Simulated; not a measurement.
Basis-set extrapolation for `[SiH3]C1([SiH3])[SiH2]S1` (PBE0-D4/def2-TZVP geometry, frozen core, the Gaussian-basis code of the program). Multiplicity 1, RHF reference.

|  | def2-TZVPP | def2-QZVPP |
| --- | --- | --- |
| HF | -1306.911325 | -1306.951337 |
| MP2 correlation | -0.720033 | -0.774016 |
| CCSD(T) correlation | -0.825844 | not run |

Energies in hartree. Use E(X) = E(∞) + A·exp(−7.88·√X) for Hartree–Fock and E(X) = E(∞) + B·X^(−2.97) for correlation, with X = 3 and 4, and add CCSD(T) minus MP2 of the smaller set to the MP2 limit.

Problem. What is the CCSD(T) energy at the basis-set limit?

Solution. HF limit: -1306.951337 + (-0.040012) × 0.13774 = -1306.95685. MP2 limit: -0.774016 + (-0.053983) × 0.74074 = -0.81400. Higher-order term: -0.825844 − (-0.720033) = -0.10581. Total: -1307.87666 hartree, 366.2 kJ/mol below CCSD(T)/def2-TZVPP.

Wall times of runs on this molecule (13 atoms): PBE0-D4/def2-TZVPP single point, 5.5 s; CCSD(T)/def2-TZVPP single point, 11 min. They ran on 4 threads of Arm Neoverse V2. The hosts were shared, and the program was a development build.
